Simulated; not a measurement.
Values are calculated unless marked as measured or tabulated.
Fr I, configuration [Rn] 7s1.

Code: a radial shooting solver on a logarithmic mesh with Libxc functionals. Model: Dirac Kohn-Sham, PBEsol, spin-unpolarised, spherical densities, point nucleus.

Energy parts (hartree):
total: -24322.5254
kinetic: 29020.1321
electron-nucleus: -62136.9248
Hartree: 9220.9919
exchange-correlation: -426.7245

Orbitals (lengths in bohr, moments of r in powers of bohr):
orbital,occ.,eigenvalue (hartree),<r^4>,<r^2>,<r>
1s1/2,2,-3718.225,2.621e-07,0.0003053,0.01479
2s1/2,2,-679.5059,0.00003658,0.004541,0.06146
2p1/2,2,-653.9149,0.00002127,0.003165,0.05011
2p3/2,4,-547.0218,0.00003696,0.004338,0.05967
3s1/2,2,-167.5662,0.001309,0.02938,0.1598
3p1/2,2,-155.9828,0.001123,0.02655,0.1506
3p3/2,4,-131.7288,0.001682,0.03277,0.1679
3d3/2,4,-113.0534,0.001082,0.02478,0.1453
3d5/2,6,-108.0003,0.001218,0.02645,0.1505
4s1/2,2,-40.51444,0.02756,0.1384,0.3500
4p1/2,2,-35.39688,0.02854,0.1392,0.3496
4p3/2,4,-29.25762,0.04163,0.1685,0.3851
4d3/2,4,-21.01213,0.04561,0.1711,0.3851
4d5/2,6,-19.87038,0.05082,0.1808,0.3961
4f5/2,6,-9.08747,0.06268,0.1840,0.3945
4f7/2,8,-8.80746,0.06622,0.1892,0.4002
5s1/2,2,-8.11234,0.5619,0.6299,0.7503
5p1/2,2,-6.23376,0.7092,0.7001,0.7891
5p3/2,4,-4.91511,1.061,0.8549,0.8721
5d3/2,4,-2.21236,2.189,1.181,1.017
5d5/2,6,-2.02964,2.499,1.260,1.050
6s1/2,2,-1.04105,18.04,3.496,1.765
6p1/2,2,-0.57375,35.64,4.781,2.054
6p3/2,4,-0.40547,63.12,6.294,2.352
7s1/2,1,-0.07989,1891,34.34,5.489

The highest occupied level is 7s1/2 at -2.174 eV. For comparison, the ionisation energy in NIST's Atomic Spectra Database is 4.073 eV (measured). In exact Kohn-Sham theory the highest level is minus the ionisation energy, but local and semilocal functionals leave it too shallow, through self-interaction and a potential that decays too fast; potentials with the right tail come closer.

Beside tabulated values, note that spin-unpolarised runs miss the spin-polarisation part of the exchange energy of open shells.

The calculation behind this needed 0.27 s on one thread (processor not recorded).
